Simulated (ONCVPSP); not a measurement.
**polonium: ONCV pseudisation with PBEsol, scalar-relativistic reference atom.**

Input for ONCVPSP 4.0.1:

```
# ATOM AND REFERENCE CONFIGURATION
# atsym  z   nc   nv     iexc    psfile
  Po 84.00   13    2  -116133      upf
#
#   n    l    f
    1    0    2.00
    2    0    2.00
    2    1    6.00
    3    0    2.00
    3    1    6.00
    3    2   10.00
    4    0    2.00
    4    1    6.00
    4    2   10.00
    4    3   14.00
    5    0    2.00
    5    1    6.00
    5    2   10.00
    6    0    2.00
    6    1    4.00
#
# PSEUDOPOTENTIAL AND OPTIMIZATION
# lmax
    1
#
#   l,   rc,      ep,       ncon, nbas, qcut
    0    1.75    0.00    3    8    4.30
    1    2.25    0.00    4    8    3.60
#
# LOCAL POTENTIAL
# lloc, lpopt,  rc(5),   dvloc0
    4    5    1.10    0.00
#
# VANDERBILT-KLEINMAN-BYLANDER PROJECTORs
# l, nproj, debl
    0    2    3.80
    1    2    3.70
#
# MODEL CORE CHARGE
# icmod, fcfact, rcfact
    0    0.00    0.00
#
# LOG DERIVATIVE ANALYSIS
# epsh1, epsh2, depsh
   -2.00    5.00    0.02
#
# OUTPUT GRID
# rlmax, drl
    6.00    0.01
#
# TEST CONFIGURATIONS
# ncnf
    4
# nvcnf
#   n    l    f
    2
    6    0    2.00
    6    1    3.00
#
    2
    6    0    2.00
    6    1    2.00
#
    2
    6    0    2.00
    6    1    1.00
#
    2
    6    0    2.00
    6    1    3.50
#
```

Command:

```bash
oncvpsp.x < Po.dat > Po.out
```

Output (shortened: citation, most of the input echo, consistency checks and plot data are left out):

```
ONCVPSP  (Optimized Norm-Conservinng Vanderbilt PSeudopotential)
scalar-relativistic version 4.0.1

#   n    l    f        energy (Ha)
    1    0    2.00    -3.4272040E+03
    2    0    2.00    -6.1855362E+02
    2    1    6.00    -5.2753023E+02
    3    0    2.00    -1.5011611E+02
    3    1    6.00    -1.2421334E+02
    3    2   10.00    -9.8633282E+01
    4    0    2.00    -3.4898463E+01
    4    1    6.00    -2.6415641E+01
    4    2   10.00    -1.6858090E+01
    4    3   14.00    -6.3637455E+00
    5    0    2.00    -6.3177618E+00
    5    1    6.00    -3.9007459E+00
    5    2   10.00    -1.2202384E+00
    6    0    2.00    -6.2372110E-01
    6    1    4.00    -2.0761349E-01

Reference configufation results
  iterations    22
  all-electron total energy (Ha)   -2.21868981D+04

Begin loop to  construct optimized pseudo wave functions
and semi-local pseudopoentials for all angular momenta

   Wellstate for l =  0  n =  8
     eigenvalue =   3.1763
     asymptotic potential =   3.6763
     half-point radius =  3.2001

Calculating optimized projector #   1

 for l=   0

    Fraction of norm inside rc  0.350855
    Optimizing pswf for qcut=   4.30 a_B^-1,  ecut=   9.26 Ha
    Residual kinetic energy error=  2.08D-04 Ha
 ERROR pspot:  first pseudo wave function has node,          program will stop
 ERROR pspot: try changing psp parameters for this l
```

The run stopped because the optimised pseudo-wave of the first projector has a node, so the radial equation cannot be inverted for a potential.

The run took about 0.22 s on one core of a shared server CPU.
